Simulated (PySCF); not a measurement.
Compound: RuCp(CO)2(GeMe3), C10H14GeO2Ru (singlet state).
Cartesian coordinates in Å at the PBE0-D3(BJ)/def2-SVP level; atoms count from 1:
```xyz
28
C10H14GeO2Ru angstrom
Ru     0.494    1.091    0.365
C      1.612    1.569    2.281
C      1.547    0.145    2.119
C      0.178   -0.241    2.167
C     -0.607    0.937    2.325
C      0.288    2.055    2.406
H      2.522    2.167    2.306
H      2.398   -0.526    2.015
H     -0.203   -1.258    2.107
H     -1.691    0.977    2.407
H     -0.002    3.095    2.543
C      1.822    1.130   -0.920
O      2.665    1.143   -1.702
C     -0.586    2.177   -0.670
O     -1.269    2.863   -1.292
Ge    -0.432   -0.757   -1.011
C     -2.252   -1.203   -0.413
C     -0.542   -0.343   -2.928
C      0.698   -2.357   -0.829
H     -2.649   -2.043   -1.004
H     -2.920   -0.339   -0.549
H     -2.273   -1.489    0.649
H     -1.184    0.532   -3.106
H      0.455   -0.130   -3.342
H     -0.966   -1.201   -3.473
H      1.713   -2.148   -1.197
H      0.774   -2.682    0.220
H      0.281   -3.189   -1.418
```

Computed at PBE0/pcSseg-1 (pcSseg-2 on Ge, def2-TZVP on Ru) (PySCF, non-relativistic but for the core potentials past Kr), with Q(17O) = −0.0256 b, Q(73Ge) = −0.196 b: O13, 17O (I = 5/2): χzz = -1.270 MHz, η = 0.534; Ge16, 73Ge (I = 9/2): χzz = -25.04 MHz, η = 0.150.

Problem. Find the zero-field quadrupole resonance frequencies of 17O at O13.

Solution. From the eigenvalues of H = χ/[4I(2I − 1)] × [3Iz² − I(I + 1) + η(Ix² − Iy²)], steps between neighbouring levels, labelled as for η = 0: ±1/2↔±3/2 0.242 MHz, ±3/2↔±5/2 0.363 MHz (oxygen bonded to C).

Problem. Where would the pure quadrupole (NQR) lines of 73Ge at Ge16 fall for the rigid, isolated species?

Solution. From the eigenvalues of H = χ/[4I(2I − 1)] × [3Iz² − I(I + 1) + η(Ix² − Iy²)], steps between neighbouring levels, labelled as for η = 0: ±1/2↔±3/2 1.234 MHz, ±3/2↔±5/2 2.035 MHz, ±5/2↔±7/2 3.117 MHz, ±7/2↔±9/2 4.167 MHz (germanium bonded to 3 C and Ru).

In a crystal, neighbours and librations shift these lines. Atoms past krypton carry effective core potentials; spin–orbit coupling is left out. The calculation is non-relativistic apart from the core potentials, for germanium too. The basis is small and wasn't made for field gradients, so the couplings can be 20 % off.

The PySCF run behind this (28 atoms in its input) took 88 s of wall time on 2 threads of AMD EPYC 9R45, with a peak memory of 3.6 GiB. The host was shared with other jobs, which can slow a run.
